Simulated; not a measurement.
Species: neutral californium. Configuration: [Hg] 5f(up 5, down 5) 7s2 6p(up 3, down 3) (spins set by hand, not the high-spin state).

Calculated with a radial shooting solver on a logarithmic mesh with Libxc functionals: scalar-relativistic Kohn-Sham, LDA (Slater exchange, Perdew-Wang correlation), spin-polarised, spherical densities, finite nucleus; Fermi nuclear charge, rms radius 5.84 fm (estimated from 0.836 A^(1/3) + 0.57 fm).

Energy parts (hartree):
| part | energy |
|---|---|
| total | -32897.0865 |
| kinetic | 39750.9297 |
| electron-nucleus | -84276.9749 |
| Hartree | 12143.1132 |
| exchange-correlation | -514.1544 |

Orbitals (lengths in bohr, moments of r in powers of bohr):
orbital  occ.  eigenvalue (hartree)   <1/r>
1s          2             -4975.430   137.9
2s          2             -953.6498   32.56
2p          6             -774.0673   26.20
3s          2             -245.5697   11.93
3p          6             -196.4394   10.16
3d         10             -157.7535   9.354
4s          2             -64.76279   5.228
4p          6             -48.74902   4.518
4d         10             -34.03319   4.079
4f         14             -18.94996   3.741
5s          2             -14.75796   2.413
5p          6              -9.63721   2.058
5d         10              -4.64914   1.723
6s          2              -2.07127   1.018
6p          6              -0.89563  0.7792
5f         10              -0.15634   1.132
7s          2              -0.15310  0.3205

The highest occupied level is 7s at -4.166 eV. The electron density at the nucleus is 1.144e+07 e/bohr^3 (large components only). The density falls to 0.001 e/bohr^3 at r = 5.06 bohr.

The calculation behind this needed 5.5 s of wall time on one thread (processor not recorded).
